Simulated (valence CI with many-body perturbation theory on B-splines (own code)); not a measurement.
# Ts84+: electric-dipole lines

Calculated by valence CI with perturbative core correlation (CI+MBPT): five valence electrons over a frozen Dirac-Fock core [Ar] 3d10, radial functions for each j: 9 s, 9 p, 8 d, 6 f, 3 g, 1 h, with the one-electron correlation potential Σ1 (screened to all orders), the two-electron term Σ2, the three-electron term Σ3, Breit, model QED; selected single and double excitations, second order for the rest (own B-spline code, finite nucleus).

No measured spectrum was set against this ion. As an estimate, large intervals hold to a few tenths of a per cent, small ones and those within an open d or f shell to about a per cent. Among the levels kept, up to 630 cm⁻¹ of a level comes from second order outside the variational space, and about a tenth of that is noise between levels of different J, which matters for small intervals. The start configuration was taken from a lighter ion of the sequence.

Lines 51 to 100 of 252 in falling wavelength, among levels below 2173.9 eV, chosen from the strongest by gf and those to the six lowest levels. Wavelengths and rates use the calculated energies. Electric multipoles are in the length gauge, E1 and E2 with the static RPA response of the core. Weak lines are less certain than strong ones. Lines between different terms over intervals too small for the method are left out, as are lines whose strength nearly cancels. Where a level lies close to another of its J and parity, the split of strength between their lines is uncertain. The highest levels of a list are the least certain.

Levels are named by their leading jj configuration (3d3/2^4 stands for four electrons in 3d with j = 3/2), which in mixed levels can hold well under half, so a name can repeat and another be missing. Letters in brackets count levels of one name in rising energy.

```tsv
λ vac (Å)	Upper	Lower	A (s⁻¹)	log gf	Branch %
43.12	(4s 4p1/2^2 4d3/2^2) J=3/2	(4s 4p1/2^2 4p3/2 4d3/2) J=5/2 [b]	7.43e+10	-1.08	24.8
43.07	(4s 4p1/2^2 4p3/2 4d3/2) J=3/2 [a]	(4s 4p1/2^2 4p3/2^2) J=1/2	2.24e+10	-1.60	1.1
43.07	(4s^2 4p1/2 4d3/2^2) J=5/2	(4s^2 4p1/2 4p3/2 4d3/2) J=5/2 [b]	2.40e+10	-1.40	0.1
40.62	(4s 4p1/2^2 4d3/2^2) J=5/2	(4s 4p1/2^2 4p3/2 4d3/2) J=3/2 [b]	6.43e+10	-1.02	16.7
40.55	(4s^2 4p1/2 4d3/2 4d5/2) J=3/2 [a]	(4s^2 4p1/2 4p3/2 4d5/2) J=5/2 [b]	2.68e+10	-1.58	0.7
40.31	(4s^2 4p1/2 4p3/2 4d3/2) J=5/2 [a]	(4s^2 4p1/2 4p3/2^2) J=5/2	5.48e+10	-1.10	81.5
40.02	(4s^2 4p1/2 4p3/2 4d3/2) J=3/2 [a]	(4s^2 4p1/2 4p3/2^2) J=5/2	5.03e+10	-1.32	1.3
39.94	(4s 4p1/2^2 4d3/2^2) J=1/2	(4s 4p1/2^2 4p3/2 4d3/2) J=1/2 [b]	6.41e+10	-1.51	17.3
39.80	(4s^2 4p1/2 4d3/2 4d5/2) J=7/2 [a]	(4s^2 4p1/2 4p3/2 4d5/2) J=5/2 [a]	2.42e+10	-1.34	1.7
39.56	(4s 4p1/2^2 4p3/2 4d3/2) J=3/2 [b]	(4s 4p1/2^2 4p3/2^2) J=3/2	7.42e+10	-1.16	0.3
39.39	(4s 4p1/2^2 4p3/2 4d3/2) J=3/2 [b]	(4s 4p1/2^2 4p3/2^2) J=1/2	3.01e+10	-1.55	0.1
39.24	(4s 4p1/2^2 4p3/2 4d3/2) J=5/2 [a]	(4s 4p1/2^2 4p3/2^2) J=5/2	4.14e+10	-1.24	11.3
39.19	(4s^2 4p1/2 4d3/2^2) J=5/2	(4s^2 4p1/2 4p3/2 4d3/2) J=7/2	1.81e+10	-1.60	0.1
39.19	(4s^2 4p1/2 4p3/2 4d3/2) J=5/2 [a]	(4s^2 4p1/2 4p3/2^2) J=3/2	2.05e+08	-3.55	0.3
39.14	(4s 4p1/2^2 4p3/2 4d3/2) J=3/2 [a]	(4s 4p1/2^2 4p3/2^2) J=5/2	8.77e+10	-1.09	4.2
39.02	(4s^2 4p1/2 4p3/2 4d3/2) J=7/2	(4s^2 4p1/2 4p3/2^2) J=5/2	1.97e+10	-1.44	75.3
39.01	(4s^2 4p1/2 4p3/2 4f5/2) J=7/2 [a]	(4s^2 4p1/2 4p3/2 4d5/2) J=7/2 [b]	2.86e+10	-1.28	0.8
39.00	(4s^2 4p1/2 4d3/2^2) J=1/2	(4s^2 4p1/2 4p3/2 4d3/2) J=1/2 [b]	5.83e+10	-1.58	0.1
38.91	(4s^2 4p1/2 4p3/2 4d3/2) J=3/2 [a]	(4s^2 4p1/2 4p3/2^2) J=3/2	3.29e+10	-1.52	0.9
38.89	(4s^2 4p1/2 4d3/2 4d5/2) J=7/2 [a]	(4s^2 4p1/2 4p3/2 4d5/2) J=9/2	2.35e+10	-1.37	1.6
38.88	(4s^2 4p1/2 4p3/2 4d3/2) J=1/2 [a]	(4s^2 4p1/2 4p3/2^2) J=3/2	3.64e+10	-1.78	52.8
38.81	(4s 4p1/2^2 4d3/2^2) J=1/2	(4s 4p1/2^2 4p3/2 4d3/2) J=3/2 [b]	7.76e+10	-1.46	21.0
38.80	(4s^2 4p1/2^2 4d3/2) J=3/2	(4s^2 4p1/2^2 4p3/2) J=3/2	8.74e+10	-1.10	100.0
38.57	(4s 4p1/2^2 4d3/2^2) J=3/2	(4s 4p1/2^2 4p3/2 4d3/2) J=3/2 [a]	7.24e+10	-1.19	24.2
38.50	(4s^2 4p1/2 4d3/2 4d5/2) J=9/2	(4s^2 4p1/2 4p3/2 4d5/2) J=9/2	8.79e+10	-0.71	16.7
38.47	(4s 4p1/2^2 4d3/2^2) J=5/2	(4s 4p1/2^2 4p3/2 4d3/2) J=7/2	5.44e+10	-1.14	14.1
38.45	(4s 4p1/2^2 4p3/2 4d3/2) J=1/2 [b]	(4s 4p1/2^2 4p3/2^2) J=3/2	6.81e+10	-1.52	0.2
38.23	(4s^2 4p1/2 4d3/2^2) J=5/2	(4s^2 4p1/2 4p3/2 4d3/2) J=3/2 [a]	3.81e+10	-1.30	0.1
37.97	(4s^2 4p1/2 4d3/2^2) J=5/2	(4s^2 4p1/2 4p3/2 4d3/2) J=5/2 [a]	5.23e+10	-1.17	0.2
37.95	(4s 4p1/2^2 4p3/2 4d3/2) J=7/2	(4s 4p1/2^2 4p3/2^2) J=5/2	2.82e+10	-1.31	9.0
37.83	(4s^2 4p1/2 4d3/2^2) J=3/2	(4s^2 4p1/2 4p3/2 4d3/2) J=3/2 [b]	3.54e+10	-1.52	0.0
37.67	(4s^2 4p1/2 4d3/2 4d5/2) J=7/2 [a]	(4s^2 4p1/2 4p3/2 4d5/2) J=7/2 [a]	1.79e+10	-1.52	1.2
37.35	(4s^2 4p1/2 4d3/2^2) J=3/2	(4s^2 4p1/2 4p3/2 4d3/2) J=5/2 [b]	4.37e+10	-1.44	0.0
37.24	(4s 4p1/2^2 4d3/2^2) J=5/2	(4s 4p1/2^2 4p3/2 4d3/2) J=5/2 [a]	6.50e+10	-1.09	16.9
36.82	(4s^2 4p1/2^2 4f5/2) J=5/2	(4s^2 4p1/2^2 4d5/2) J=5/2	3.10e+10	-1.42	1.4
35.80	(4s 4p1/2^2 4d3/2^2) J=1/2	(4s 4p1/2^2 4p3/2 4d3/2) J=3/2 [a]	8.23e+10	-1.50	22.3
34.92	(4s^2 4p1/2 4p3/2 4d3/2) J=5/2 [b]	(4s^2 4p1/2 4p3/2^2) J=3/2	1.76e+10	-1.71	0.0
34.59	(4s^2 4p1/2 4p3/2 4f5/2) J=7/2 [b]	(4s^2 4p1/2 4p3/2 4d5/2) J=7/2 [a]	4.40e+10	-1.20	0.1
34.51	(4s^2 4p1/2 4p3/2 4d3/2) J=3/2 [b]	(4s^2 4p1/2 4p3/2^2) J=3/2	5.58e+09	-2.40	0.0
34.35	(4s^2 4p1/2 4p3/2 4d3/2) J=1/2 [b]	(4s^2 4p1/2 4p3/2^2) J=3/2	6.98e+10	-1.61	0.1
30.22	(4s^2 4p1/2^2 4f7/2) J=7/2	(4s^2 4p1/2^2 4d5/2) J=5/2	8.88e+11	-0.01	99.8
24.82	(4s 4p1/2^2 4p3/2^2) J=5/2	(4s^2 4p1/2^2 4f7/2) J=7/2	2.04e+08	-3.95	0.0
23.69	(4s 4p1/2^2 4p3/2 4d5/2) J=3/2 [a]	(4s 4p1/2^2 4p3/2^2) J=3/2	1.20e+12	-0.39	16.6
23.62	(4s 4p1/2^2 4p3/2 4d5/2) J=3/2 [a]	(4s 4p1/2^2 4p3/2^2) J=1/2	2.75e+11	-1.04	3.8
23.50	(4s^2 4p1/2 4p3/2 4f5/2) J=5/2 [a]	(4s^2 4p1/2 4p3/2 4d3/2) J=5/2 [b]	8.02e+10	-1.40	2.5
23.41	(4s^2 4p1/2 4d3/2 4d5/2) J=7/2 [a]	(4s^2 4p1/2 4p3/2 4d3/2) J=7/2	7.29e+11	-0.32	50.0
23.29	(4s^2 4p1/2 4p3/2 4d5/2) J=3/2 [a]	(4s^2 4p1/2 4p3/2^2) J=5/2	2.08e+11	-1.17	9.8
23.26	(4s^2 4p1/2 4d3/2 4d5/2) J=9/2	(4s^2 4p1/2 4p3/2 4d3/2) J=7/2	4.31e+11	-0.46	81.9
23.26	(4s^2 4p1/2 4p3/2 4f5/2) J=5/2 [b]	(4s^2 4p1/2 4p3/2 4d3/2) J=5/2 [b]	7.42e+11	-0.44	2.3
23.25	(4s^2 4p1/2 4d3/2 4d5/2) J=5/2 [a]	(4s^2 4p1/2 4p3/2 4d3/2) J=7/2	8.32e+10	-1.39	2.1
```

How does gf follow from A for the line at 39.01 Å?

gf = 1.4992 × (2J+1)_upper × A / σ², with σ = 2563343 cm⁻¹ and 2J+1 = 8: gf = 0.0523.

Cost: the run behind this needed 5.6 min on one thread of Intel Xeon Platinum 8259CL (Skylake/Cascade Lake). The host was shared with other jobs.
